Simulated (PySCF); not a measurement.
**A single-point calculation**

[Ac(NH3)]3+ (singlet). PySCF 2.14.0, RKS PBE0, Ac Stuttgart RSC 1997 with ECP60, N def2-SVP, H def2-SVP; non-relativistic Hamiltonian with scalar-relativistic core potentials where named; density fitting; no spin-orbit coupling. Purpose: singlet excitations, Tamm-Dancoff PBE0.

```python
mol = gto.M(atom='''
Ac     0.00000    -0.00000    -0.13866
N     -0.00000     0.00000     2.41676
H      0.93501     0.00004     2.87996
H     -0.46754     0.80973     2.87996
H     -0.46748    -0.80976     2.87996''',
    basis={'Ac': 'Stuttgart RSC 1997', 'N': 'def2-SVP', 'H': 'def2-SVP'},
    ecp={'Ac': 'Stuttgart RSC 1997'},
    charge=3, spin=0)
mf = dft.RKS(mol, xc='PBE0')
mf.grids.atom_grid = (50, 194)  # f atoms: unpruned, at least (60, 302)
mf = mf.density_fit()  # fitting sets: Ac AutoAux, N def2-universal-JKFIT, H def2-universal-JKFIT
mf.conv_tol = 1e-08; mf.max_cycle = 55
mf.kernel(dm0)  # dm0: converged density of the relaxed state
td = mf.TDA(); td.nstates = 8; td.kernel()
```

Run from Python with OMP_NUM_THREADS=2; the lines above give its settings. Where DIIS fails, smearing, a level shift and second-order steps follow.
It took 47 s on 2 threads of Arm Neoverse V1 (shared host), from an already converged density.

**Question.** Where do the frontier levels lie, over both spins?

**Answer.** HOMO -26.02 eV, LUMO -17.92 eV. 

**Question.** What are the Mulliken charges and spins?

**Answer.** 
```
atom  charge (e)  spin (e)
 Ac1       2.537     0.000
  N2      -0.393     0.000
  H3       0.285     0.000
  H4       0.285     0.000
  H5       0.285     0.000
```

**Question.** Which singlet excitations follow (Tamm-Dancoff, 8 states)?

**Answer.** 
```json
{"state": "1", "eV": "6.66", "oscillator strength": "0.0000"}
{"state": "2", "eV": "6.66", "oscillator strength": "0.0000"}
{"state": "3", "eV": "6.72", "oscillator strength": "0.0001"}
{"state": "4", "eV": "6.75", "oscillator strength": "0.0004"}
{"state": "5", "eV": "6.75", "oscillator strength": "0.0004"}
{"state": "6", "eV": "8.70", "oscillator strength": "0.1309"}
{"state": "7", "eV": "9.27", "oscillator strength": "0.0013"}
{"state": "8", "eV": "9.27", "oscillator strength": "0.0013"}
```
Functionals without range separation put charge-transfer states too low; the basis has no diffuse functions.

The geometry was relaxed with r2SCAN (Ac Stuttgart RSC 1997 with ECP60, N def2-SVP, H def2-SVP).
